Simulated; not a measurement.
A set of 12 reactions (hydrolysis), with CCSD(T)/CBS values in kJ/mol:

| reaction | ΔE |
| --- | --- |
| `[CH3][AlH][B](F)[GeH3]` + H₂O → `O[B](F)[GeH3]` + `[CH3][AlH2]` | -187.3 |
| `[OH][Al]([OH])[SH]` + H₂O → `[OH][Al]([OH])[OH]` + H₂S | -23.8 |
| `CO[Si](S)(Cl)Cl` + H₂O → `CO[Si](O)(Cl)Cl` + H₂S | -51.1 |
| `CB(Cl)O[SiH3]` + H₂O → `OB(Cl)O[SiH3]` + CH₄ | -116.9 |
| `C[Si](C)(P)Cl` + H₂O → `C[Si](C)(O)Cl` + PH₃ | -84.0 |
| `SB1N[SiH2]1` + H₂O → `OB1N[SiH2]1` + H₂S | -30.0 |
| `BrC1BC1` + H₂O → `OC1BC1` + HBr | 50.3 |
| `N[Si@H](F)S[Si@@H](N)Cl` + H₂O → `N[SiH](O)F` + `N[SiH](S)Cl` | -45.8 |
| `[NH2][SbH][SiH3]` + H₂O → `[OH][SbH][SiH3]` + NH₃ | -16.3 |
| `[SiH3][SiH](S)[AsH2]` + H₂O → `O[SiH]([SiH3])S` + `[AsH3]` | -49.2 |
| `FCC(F)CF` + H₂O → `OC(F)CF` + `CF` | 20.1 |
| `NCNCO` + H₂O → `OCNCO` + NH₃ | 0.2 |

Computed with an electronic-structure code on PBE0-D4/def2-TZVP structures; ΔE is electronic, products minus reactants. CCSD(T)/CBS is the MP2 limit (def2-TZVPP, def2-QZVPP) plus CCSD(T) − MP2 in def2-TZVPP, frozen cores. This one scheme is used for every species. Functionals use def2-TZVPP. B3LYP here is the variant with VWN-RPA as its local correlation; programs differ in this. def2 core potentials past Kr. For As, Br, Ge, Sb outer-core shells are correlated without core-valence functions, which leaves a few kJ/mol of doubt a bond. Scalar relativity is left out up to krypton. Each species was taken in one conformer, which may not be the lowest.

Problem. Give the mean, mean absolute and largest difference (level minus CCSD(T)/CBS, kJ/mol) for: PBE-D4, B3LYP-D4, ωB97X-V, ωB97M-V, B2PLYP, r2SCAN, PBE0, HF/def2-TZVPP, MP2/def2-TZVPP, SCS-MP2/def2-TZVPP, CCSD/def2-TZVPP, SCS-MP2/def2-QZVPP, HF/CBS(def2), MP2/CBS(def2). (An estimate is asked.)

Solution. Computed: 
| level | mean | mean absolute | largest |
| --- | --- | --- | --- |
| PBE-D4 | 2.5 | 6.3 | 11.9 |
| B3LYP-D4 | -5.9 | 5.9 | -9.6 |
| ωB97X-V | -6.5 | 6.5 | -12.6 |
| ωB97M-V | -6.3 | 6.3 | -12.1 |
| B2PLYP | -9.3 | 9.3 | -13.2 |
| r2SCAN | -6.5 | 6.5 | -12.0 |
| PBE0 | -2.4 | 3.9 | -10.3 |
| HF/def2-TZVPP | -19.9 | 19.9 | -30.6 |
| MP2/def2-TZVPP | -1.1 | 3.0 | -12.3 |
| SCS-MP2/def2-TZVPP | -5.8 | 5.9 | -12.4 |
| CCSD/def2-TZVPP | -6.6 | 6.9 | -10.2 |
| SCS-MP2/def2-QZVPP | -3.7 | 4.0 | -9.9 |
| HF/CBS(def2) | -20.4 | 20.4 | -31.1 |
| MP2/CBS(def2) | 3.1 | 4.3 | 9.7 |

The largest T1 diagnostic in the set is 0.014, for `[OH][SbH][SiH3]` (customary mark 0.02).

CCSD(T)/CBS is a level of theory with its own doubt, and the functionals carry their triple-zeta basis error, so these figures describe this set and don't rank the functionals.

Wall times of runs on species here (2 to 13 atoms): PBE-D4/def2-TZVPP single point (34 runs), 0.2 to 11 s each on 2 to 4 threads, plus one NVIDIA H100 GPU for 3 of the runs; wB97X-V/def2-TZVPP single point (34 runs), 0.45 to 17 s each on 2 to 4 threads, plus one NVIDIA H100 GPU for 3 of the runs; MP2/def2-QZVPP single point (23 runs), 2.8 to 44 s each on 2 to 4 threads, plus one NVIDIA H100 GPU for 3 of the runs; PBE0-D4/def2-TZVP vibrational analysis (26 runs), 0.8 s to 4.4 min each on 2 to 4 threads. They ran on various AMD EPYC, Arm Neoverse and Intel Xeon processors (where recorded). Some hosts and some GPUs were shared, so the times are rough. The program was a development build.
